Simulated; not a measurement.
CH3NO, SMILES `N[C]O` (lower singlet) (charge 0, multiplicity 1). This singlet lies 2.56 eV below the relaxed triplet at the level frozen-core CCSD(T)/cc-pVTZ.

Z-matrix (Å, degrees):
```
C
N 1 1.3191
H 2 1.0029 1 118.78
H 2 1.0165 3 118.22 1 180.00
O 1 1.3412 2 107.59 3 -180.00
H 5 0.9595 1 106.77 2 180.00
```
Charge 0, spin multiplicity 1.

Q: Give the natural occupations of the active orbitals, the CASSCF energy and the corrected energy for frozen-core SC-NEVPT2@CASSCF(2e,2o)/cc-pVTZ // PBE0-D3(BJ)/def2-TZVP run with an electronic-structure code.

A: 
| Quantity | Result |
|---|---|
| natural occupations | 1.98, 0.02 |
| CASSCF energy | -168.9687 Ha |
| corrected energy | -169.5390 Ha |
